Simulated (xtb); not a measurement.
xtb input (GFN2-xTB):

```bash
xtb mol.xyz --gfn 2 --sp --chrg -1 --uhf 0
```
mol.xyz:
```
5

O     -0.97212285    -0.60096692    -0.89102347
S     -0.28491959    -0.07238097     0.31048704
O     -0.04351813     1.39597307     0.20681504
O      1.36688138    -0.65625544     0.11691911
H      1.74879025     0.04809000    -0.42947801
```

Output:

```
           -------------------------------------------------
          |                Calculation Setup                |
           -------------------------------------------------

           -------------------------------------------------
          |                 G F N 2 - x T B                 |
           -------------------------------------------------

        Reference                      10.1021/acs.jctc.8b01176
      * Hamiltonian:
        H0-scaling (s, p, d)           1.850000    2.230000    2.230000
        zeta-weighting                 0.500000
      * Dispersion:
        s8                             2.700000
        a1                             0.520000
        a2                             5.000000
        s9                             5.000000
      * Repulsion:
        kExp                           1.500000    1.000000
        rExp                           1.000000
      * Coulomb:
        alpha                          2.000000
        third order                    shell-resolved
        anisotropic                    true
        a3                             3.000000
        a5                             4.000000
        cn-shift                       1.200000
        cn-exp                         4.000000
        max-rad                        5.000000

          ...................................................
          :                      SETUP                      :
          :.................................................:
          :  # basis functions                  23          :
          :  # atomic orbitals                  22          :
          :  # shells                           10          :
          :  # electrons                        26          :
          :  max. iterations                   250          :
          :  Hamiltonian                  GFN2-xTB          :
          :  restarted?                      false          :
          :  GBSA solvation                  false          :
          :  PC potential                    false          :
          :  electronic temp.          300.0000000     K    :
          :  accuracy                    1.0000000          :
          :  -> integral cutoff          0.2500000E+02      :
          :  -> integral neglect         0.1000000E-07      :
          :  -> SCF convergence          0.1000000E-05 Eh   :
          :  -> wf. convergence          0.1000000E-03 e    :
          :  Broyden damping             0.4000000          :
          :  net charge                         -1          :
          :  unpaired electrons                  0          :
          ...................................................

 iter      E             dE          RMSdq      gap      omega  full diag
   1    -16.2257760 -0.162258E+02  0.100E+01    6.26       0.0  T
   2    -16.2386262 -0.128502E-01  0.520E+00    5.74       1.0  T
   3    -16.2404666 -0.184042E-02  0.113E+00    5.44       1.0  T
   4    -16.2407139 -0.247288E-03  0.341E-01    5.50       1.0  T
   5    -16.2407313 -0.173619E-04  0.118E-01    5.52       1.0  T
   6    -16.2407342 -0.286205E-05  0.463E-02    5.52       1.0  T
   7    -16.2407344 -0.278852E-06  0.139E-02    5.52       3.2  T
   8    -16.2407345 -0.404165E-07  0.341E-03    5.52      13.1  T
   9    -16.2407345 -0.285413E-08  0.134E-03    5.52      33.3  T
  10    -16.2407345 -0.445979E-09  0.295E-04    5.52     151.6  T
  11    -16.2407345 -0.173230E-10  0.132E-04    5.52     338.8  T

   *** convergence criteria satisfied after 11 iterations ***

         #    Occupation            Energy/Eh            Energy/eV
      -------------------------------------------------------------
         1        2.0000           -0.5356387             -14.5755
       ...           ...                  ...                  ...
         7        2.0000           -0.2932831              -7.9806
         8        2.0000           -0.2710109              -7.3746
         9        2.0000           -0.2476784              -6.7397
        10        2.0000           -0.2102898              -5.7223
        11        2.0000           -0.2034509              -5.5362
        12        2.0000           -0.1884449              -5.1278
        13        2.0000           -0.1700816              -4.6282 (HOMO)
        14                          0.0327828               0.8921 (LUMO)
        15                          0.1243369               3.3834
        16                          0.1831979               4.9851
        17                          0.3080449               8.3823
        18                          0.3402311               9.2582
       ...                                ...                  ...
        22                          1.2331700              33.5563
      -------------------------------------------------------------
                  HL-Gap            0.2028645 Eh            5.5202 eV
             Fermi-level           -0.0686494 Eh           -1.8680 eV

 SCC (total)                   0 d,  0 h,  0 min,  0.004 sec
 SCC setup                      ...        0 min,  0.000 sec (  2.855%)
 Dispersion                     ...        0 min,  0.000 sec (  0.953%)
 classical contributions        ...        0 min,  0.000 sec (  0.594%)
 integral evaluation            ...        0 min,  0.001 sec ( 15.928%)
 iterations                     ...        0 min,  0.002 sec ( 53.239%)
 molecular gradient             ...        0 min,  0.001 sec ( 22.509%)
 printout                       ...        0 min,  0.000 sec (  3.585%)

         :::::::::::::::::::::::::::::::::::::::::::::::::::::
         ::                     SUMMARY                     ::
         :::::::::::::::::::::::::::::::::::::::::::::::::::::
         :: total energy             -16.194306209203 Eh    ::
         :: gradient norm              0.021163082106 Eh/a0 ::
         :: HOMO-LUMO gap              5.520222671580 eV    ::
         ::.................................................::
         :: SCC energy               -16.240734366329 Eh    ::
         :: -> isotropic ES            0.238480464026 Eh    ::
         :: -> anisotropic ES         -0.010341676324 Eh    ::
         :: -> anisotropic XC         -0.001772490114 Eh    ::
         :: -> dispersion             -0.002850072846 Eh    ::
         :: repulsion energy           0.046428157126 Eh    ::
         :: add. restraining           0.000000000000 Eh    ::
         :: total charge              -1.000000000000 e     ::
         :::::::::::::::::::::::::::::::::::::::::::::::::::::

           -------------------------------------------------
          |                Property Printout                |
           -------------------------------------------------

    * Orbital Energies and Occupations

         #    Occupation            Energy/Eh            Energy/eV
      -------------------------------------------------------------
         1        2.0000           -0.5356387             -14.5755
         2        2.0000           -0.4794950             -13.0477
         3        2.0000           -0.4343663             -11.8197
         4        2.0000           -0.4041188             -10.9966
         5        2.0000           -0.3518124              -9.5733
         6        2.0000           -0.3163412              -8.6081
         7        2.0000           -0.2932831              -7.9806
         8        2.0000           -0.2710109              -7.3746
         9        2.0000           -0.2476784              -6.7397
        10        2.0000           -0.2102898              -5.7223
        11        2.0000           -0.2034509              -5.5362
        12        2.0000           -0.1884449              -5.1278
        13        2.0000           -0.1700816              -4.6282 (HOMO)
Note: The following floating-point exceptions are signalling: IEEE_DENORMAL
normal termination of xtb
        14                          0.0327828               0.8921 (LUMO)
        15                          0.1243369               3.3834
        16                          0.1831979               4.9851
        17                          0.3080449               8.3823
        18                          0.3402311               9.2582
        19                          0.3578911               9.7387
        20                          0.3986988              10.8491
        21                          0.8975416              24.4233
        22                          1.2331700              33.5563
      -------------------------------------------------------------
                  HL-Gap            0.2028645 Eh            5.5202 eV
             Fermi-level           -0.0686494 Eh           -1.8680 eV

     #   Z          covCN         q      C6AA      α(0)
     1   8 O        0.859    -0.639    27.093     6.979
     2  16 S        2.574     0.634   117.846    18.271
     3   8 O        0.859    -0.657    27.573     7.040
     4   8 O        1.649    -0.605    25.293     6.789
     5   1 H        0.815     0.268     0.825     1.426

 Mol. C6AA /au·bohr⁶  :        732.624874
 Mol. C8AA /au·bohr⁸  :      21810.799728
 Mol. α(0) /au        :         40.504375

Wiberg/Mayer (AO) data.
largest (>0.10) Wiberg bond orders for each atom

 ---------------------------------------------------------------------------
     #   Z sym  total        # sym  WBO       # sym  WBO       # sym  WBO
 ---------------------------------------------------------------------------
     1   8 O    1.897 --     2 S    1.722     3 O    0.109
     2  16 S    4.294 --     1 O    1.722     3 O    1.687     4 O    0.874
     3   8 O    1.865 --     2 S    1.687     1 O    0.109
     4   8 O    1.913 --     5 H    0.910     2 S    0.874
     5   1 H    0.928 --     4 O    0.910
 ---------------------------------------------------------------------------

Topologies differ in total number of bonds
Writing topology from bond orders to xtbtopo.mol

molecular dipole:
                 x           y           z       tot (Debye)
 q only:        0.207      -0.320       0.840
   full:        0.492      -0.175       0.484       1.810
molecular quadrupole (traceless):
                xx          xy          yy          xz          yz          zz
 q only:        0.839       1.314      -3.997      -4.828      -2.707       3.158
  q+dip:        1.019       1.667      -4.513      -5.293      -3.062       3.494
   full:        1.588       1.504      -4.532      -5.414      -2.984       2.944

           -------------------------------------------------
          | TOTAL ENERGY              -16.194306209203 Eh   |
          | GRADIENT NORM               0.021163082106 Eh/α |
          | HOMO-LUMO GAP               5.520222671580 eV   |
           -------------------------------------------------

------------------------------------------------------------------------
------------------------------------------------------------------------
 total:
 SCF:
```
